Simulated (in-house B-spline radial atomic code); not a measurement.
Removing one electron from the astatine ion At⁵⁺

Closed shell [Xe] 4f14 5d10 6s2. Computed with an all-electron radial atomic-structure program (B-spline basis): Koopmans values of Dirac-Hartree-Fock plus a diagonal self-energy, in second order or with its direct term screened (direct RPA, with the hole-particle interaction, or full time-dependent Hartree-Fock), linearised in energy; no-pair Dirac-Coulomb Hamiltonian, finite nucleus. Shifts add to the Koopmans value (the ΔSCF shift is orbital relaxation alone); the final value takes TDHF screening with Breit and QED.

Command:
```bash
python run_mb.py task.json out
```
Settings (nuclear radius in fm, box in bohr, cutoff in hartree):
```
basis_form          2
Z                   85
core_configuration  [Xe] 4f14 5d10 6s2
rms_radius          5.53912
mass_number         210
speed_of_light      137.036
box_radius          10.79
lmax                7
intervals           61
virtual_cutoff      28900.0
```

Cost of the run: 3.1 min on 1 thread of Arm Neoverse N1, with other jobs on the host.

Energies in eV:

```csv
subshell,Koopmans,ΔSCF shift,second order,direct RPA,hole-particle,TDHF,Breit + QED,final
6s1/2,72.27,-0.300,?,?,?,?,?,?
```

What does the self-energy do to 6s1/2?

It shifts the removal energy by 2.534 eV in second order, 1.340 with direct RPA, 1.510 with the hole-particle term and 1.665 with TDHF screening (quasi-particle weight 0.979); Breit and QED add -0.132 eV. The final value is 73.81 eV, against 72 ± 2 eV (NIST, tabulated theory).
